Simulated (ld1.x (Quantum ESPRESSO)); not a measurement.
# F: ultrasoft pseudisation with PBEsol, scalar-relativistic reference atom.

F, ultrasoft, made with ld1.x (Quantum ESPRESSO) 7.5 (PBEsol, scalar-relativistic). Core [He], reference 2s1.5 2p5.5. Waves: 2s (bound): rcut 0.50, rcutus 0.55 bohr; 2s channel at 2.1 Ry: rcut 0.50, rcutus 0.55 bohr; 2p (bound): rcut 1.25, rcutus 1.35 bohr; 2p channel at 1.65 Ry: rcut 1.25, rcutus 1.35 bohr; 3d channel at 0.35 Ry: rcut 0.85, rcutus 1.10 bohr; 3d channel at 2.65 Ry: rcut 0.85, rcutus 1.10 bohr. Local part: all-electron potential smoothed inside 0.55 bohr (lloc = -1). Core correction: a·sin(br)/r model core inside 0.30 bohr. Augmentation charge: PSQ, inside the norm-conserving radii.

All-electron outer shells of the reference configuration (PBEsol, scalar-relativistic, ld1.x):

```csv
shell,level (eV),outermost node (bohr),outermost maximum (bohr)
1s,-661.47,–,0.11
2s,-29.97,0.24,0.76
2p,-11.27,–,0.71
```

Results:

* Ghost test: ghost state, extra bound levels that the all-electron valence spectrum of the same l lacks: s at -60.3 eV (d not tested); a true bound ghost makes a file unfit for plane-wave use (spherical-Bessel basis up to 400 Ry, 20 bohr box)
* Largest excitation error: -865 meV (all-electron minus pseudo) for 2s2 2p1, out of 7 test configurations
* Lowest eigenvalue of the overlap operator: -76.01 (d channel); it is negative, so in a basis up to 400 Ry S is not positive definite and the file is unfit for use
* Density cutoff estimated by the generator: 1085 Ry

Note: ghost state, extra bound levels that the all-electron valence spectrum of the same l lacks: s at -60.3 eV (d not tested). A true bound ghost makes a file unfit for plane-wave use. Its overlap operator is not positive definite in a basis up to 400 Ry (lowest eigenvalue d -76.01), so the file is unfit for use: the generalised eigenproblem breaks down once the basis is large enough, and its test numbers describe a broken file.

Generation and tests took about 3.4 s on one core of a shared server CPU.
